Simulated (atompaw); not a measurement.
# Pseudopotential generation for In (Z = 49): PAW (atompaw), PBE, scalar-relativistic.

Input for atompaw 4.2.0.5:

```
In 49
GGA-PBE scalarrelativistic loggrid 1500 logderivrange -4 5 226
5 5 4 0 0 0
5 1 0
0 0 0
c
c
c
c
v
c
c
c
v
c
v
3
2.90 2.40 2.15 2.50
y
1.3
n
y
-0.15
n
y
-0.25
n
y
-0.1
y
0.7
n
custom polynom2 7 10 vanderbiltortho besselshape
bessel
2.90
2.90
2.70
2.70
2.90
1.60
2.90
2.90
PWSCFOUT
UPFDX 0.0125d0 UPFXMIN -7.d0 UPFZMESH 49.d0
END
```

Command:

```bash
atompaw < In.input > In.log
```

The program printed (summary file):

```
Completed calculations for In (AE)

 Exchange-correlation type: GGA, Perdew-Burke-Ernzerhof

 Radial integration grid is logarithmic
 r0 =   1.7725997E-04 h =   8.6857385E-03   n =      1500 rmax =   8.0000000E+01

 Scalar relativistic calculation

 AEatom converged in  24 iterations
   nz     =  49.00
   delta  =       2.251222134455E-15

 All Electron Orbital energies:
  n  l      occupancy      energy
  1  0      2.0000000E+00 -2.0404618E+03
  2  0      2.0000000E+00 -3.0598255E+02
  3  0      2.0000000E+00 -5.8507187E+01
  4  0      2.0000000E+00 -9.3434253E+00
  5  0      2.0000000E+00 -1.0969925E+00
  2  1      6.0000000E+00 -2.7468661E+02
  3  1      6.0000000E+00 -4.8259070E+01
  4  1      6.0000000E+00 -6.2913964E+00
  5  1      0.0000000E+00 -6.1969884E-01
  3  2      1.0000000E+01 -3.2352113E+01
  4  2      1.0000000E+01 -1.9163320E+00

 Total energy
   Total                    :   -11762.87781217515658

 ---
 Completed calculations for In (SC)

 Exchange-correlation type: GGA, Perdew-Burke-Ernzerhof

 Radial integration grid is logarithmic
 r0 =   1.7725997E-04 h =   8.6857385E-03   n =      1500 rmax =   8.0000000E+01

 Scalar relativistic calculation

 SCatom converged in   2 iterations
   nz     =  49.00
   delta  =       6.461060143489E-17

 Valence Electron Orbital energies:
  n  l      occupancy      energy
   5  0      2.0000000E+00 -1.0969925E+00
   5  1      0.0000000E+00 -6.1969884E-01
   4  2      1.0000000E+01 -1.9163320E+00

 Total energy
   Total                    :   -11762.87781214644383
   Valence                  :     -410.18742052280118

 PAW parameters:
       lmax =            3
         rc =    2.9232670655898763
        irc =         1119
   rc_shape =    2.4147670767205942
    rc_vloc =    2.1569160755190584
    rc_core =    2.5001439105240144
   Vloc: truncated form - Vps(r)=A.sin(qr)/r for r<rc
   Projector type: improved polynomial pseudization + Vanderbilt ortho.
   Bessel compensation charge shape zeroed at   2.4148E+00

 Number of basis functions     8
 No.   n  nodes  l      Energy         Cp coeff         Occ
  1    5    4    0   -0.1096993E+01  0.1790610E+01  0.2000000E+01
  2  999    5    0    0.1300000E+01  0.9510593E+00  0.0000000E+00
  3    5    3    1   -0.6196988E+00  0.3343638E+03  0.0000000E+00
  4  999    4    1   -0.1500000E+00  0.5098357E+02  0.0000000E+00
  5    4    1    2   -0.1916332E+01 -0.4601549E+01  0.1000000E+02
  6  999    2    2   -0.2500000E+00 -0.1856801E+01  0.0000000E+00
  7  999    0    3   -0.1000000E+00 -0.1900844E+03  0.0000000E+00
  8  999    1    3    0.7000000E+00 -0.6001812E+02  0.0000000E+00

 Eigenvalues of overlap operator (in the basis of projectors):
    1        5.02010856E-01
    2        1.16005799E+00
    3        1.24168703E+00
    4        2.78501558E+00
    5        1.89374657E+01
    6        2.68120048E+03
    7        1.06792974E+04
    8        1.34871485E+04

 Orbital leakage outside PAW augmentation regions
   orb  is_core?  %out_of_sphere
   1 0    T           0.00
   2 0    T           0.00
   3 0    T           0.00
   4 0    T           0.00
   5 0    F          27.08
   2 1    T          -0.00
   3 1    T           0.00
   4 1    T           0.01
   5 1    F          53.59
   3 2    T           0.00
   4 2    F           0.77

 Summary of PAW energies
   Total valence energy     :   -410.18590805390716
   Smooth energy            :      5.15898308053007
   One center               :   -415.34489113443720
   Smooth kinetic           :      1.90129699817124
   Vloc energy              :      0.08754865950375
   Smooth exch-corr         :     -1.19904389167255
   One-center xc            :   -317.45424171191604
```

The run took about 1.5 s on one core of a shared server CPU.
